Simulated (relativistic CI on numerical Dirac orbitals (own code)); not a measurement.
# Forbidden transitions in Rg73+

These numbers are calculated, not measured: Dirac-Coulomb-Breit CI, KLI orbitals optimised for each configuration, a model potential for QED, unscaled Slater integrals (own radial code, finite nucleus).

CI space (outside the closed core [Ar] 3d10): 4s2 4p6 4d2, 4s2 4p6 4d 4f, 4s2 4p5 4d3, 4s2 4p5 4d2 4f, 4s 4p6 4d3, 4s 4p6 4d2 4f, 4s2 4p6 4f 5s, 4s2 4p6 4d 5s, 4s2 4p6 4d 5p, 4s2 4p5 4d2 5s, 4s2 4p6 4d 5d, 4s2 4p6 4d 5f, 4s2 4p6 5s 5p, 4s2 4p6 4d 5g, 4s2 4p6 4d 6s, 4s 4p6 4d2 5s, 4s2 4p6 4f2, 4s2 4p5 4f3, 4s 4p6 4f3, 4p6 4d4, 4p5 4d5, 4p5 4d4 4f, 4s2 4p6 4f 5p, 4s2 4p5 4f2 5p, 4s 4p6 4f2 5p, 4s2 4p6 5s2, 4s2 4p5 4f 5s2, 4s 4p6 4f 5s2, 4s2 4p6 5p2, 4s2 4p5 4f 5p2, 4s 4p6 4f 5p2, 4s 4p6 4d 5s2, 4s 4p5 4d 4f 5s2, 4p6 4d 4f 5s2. Double excitations out of closed p, d and f shells are left out; levels of such configurations are missing from the list, as are those of other unlisted configurations, and high levels can miss mixing partners. These lack a partner that the ground configuration has and come out too high: 4s2 4p5 4d2 5s, 4s 4p6 4d2 5s.

```
λ vac (nm)                      Lower                      Upper  Type   A (s⁻¹)        gf  Branching (%)
    7.2622       4s2 4p6 4d2 3P_1 [6]      4s2 4p6 4d2 1S_0 [13]    M1  5.00e+07  3.95e-05           99.4
    7.5205     4s2 4p5 4d3 3G°_5 [19]     4s2 4p5 4d3 3H°_6 [57]    M1  3.61e+06  3.98e-05           28.3
    7.5589       4s2 4p6 4d2 3F_3 [3]      4s2 4p6 4d2 1D_2 [12]    M1  5.46e+06  2.34e-05           12.8
    7.7814       4s2 4p6 4d2 3F_2 [1]       4s2 4p6 4d2 3P_2 [4]    M1  1.47e+07  6.65e-05           99.2
    7.8516       4s2 4p6 4d2 3F_3 [3]       4s2 4p6 4d2 3F_4 [8]    M1  3.15e+07  2.62e-04           75.9
    7.8762     4s2 4p5 4d3 5G°_5 [45]     4s2 4p5 4d3 3H°_6 [90]    M1  2.34e+07  2.83e-04           39.0
    7.8989       4s2 4p6 4d2 3P_2 [4]      4s2 4p6 4d2 1D_2 [12]    M1  2.54e+07  1.19e-04           59.7
    8.0194     4s2 4p5 4d3 3H°_6 [21]     4s2 4p5 4d3 3I°_7 [49]    M1  1.18e+07  1.70e-04           99.5
    8.0544       4s2 4p6 4d2 3P_1 [6]      4s2 4p6 4d2 1D_2 [12]    M1  1.15e+07  5.60e-05           27.0
    8.0561     4s2 4p5 4d3 5G°_6 [47]     4s2 4p5 4d3 3H°_6 [90]    M1  2.35e+07  2.98e-04           39.2
    8.1421       4s2 4p6 4d2 3F_2 [1]       4s2 4p6 4d2 3F_3 [3]    M1  3.24e+07  2.25e-04           99.9
    8.2092     4s2 4p5 4d3 1H°_5 [28]     4s2 4p5 4d3 3H°_6 [57]    M1  7.52e+06  9.88e-05           58.9
    8.2763     4s2 4p5 4d3 3G°_5 [19]     4s2 4p5 4d3 5G°_6 [47]    M1  6.32e+06  8.44e-05           19.7
    8.2977     4s2 4p5 4d3 3H°_6 [21]     4s2 4p5 4d3 5G°_6 [47]    M1  2.01e+07  2.69e-04           62.6
    8.3845       4s2 4p6 4d2 1G_4 [5]       4s2 4p6 4d2 3F_4 [8]    M1  9.91e+06  9.40e-05           23.8
    8.3992     4s2 4p5 4d3 3G°_5 [52]     4s2 4p5 4d3 3H°_6 [90]    M1  8.58e+06  1.18e-04           14.3
    8.5162       4s2 4p6 4d2 3P_0 [2]       4s2 4p6 4d2 3P_1 [6]    M1  1.82e+07  5.93e-05           89.3
    8.7019   4s2 4p6 4d 4f 3H°_5 [42]   4s2 4p6 4d 4f 3H°_6 [85]    M1  1.94e+07  2.86e-04           93.3
    9.1180     4s2 4p5 4d3 1H°_5 [28]     4s2 4p5 4d3 5G°_6 [47]    M1  5.56e+06  9.00e-05           17.3
    9.4375  4s2 4p5 4d2 4f 3I_7 [127]  4s2 4p5 4d2 4f 5K_8 [205]    M1  2.26e+07  5.13e-04            6.9
```

Terms are leading LS components. Brackets give the number of a level in order of energy, since labels repeat. The list gives strong lines, with weight on those to low levels, among the lowest 400 of 4684 levels, so that lines to higher ones, which can be the strongest, are missing. Levels whose partners in the same complex of configurations lie outside the list can be far off, and so can their lines. Rates are taken at the computed energies, electric ones in the length gauge.

At this charge energies of transitions that change n are usually good to better than 1 %, and those within a shell (Δn = 0) to a few per cent.

(1) From the table, what is the radiative lifetime of 4s2 4p6 4d2 1D_2?

Answers

(1) The listed rates from this level add up to about 4.24e+07 s⁻¹, 100 % of its decay; with all channels τ = 2.35e-08 s.

LS names give the leading component of a level, which can be under half, so a name can repeat, a term be missing and a line seem to break the LS rules.

Run time: the run behind this took 6.9 s on one thread of Arm Neoverse V1. The host was shared with other jobs.
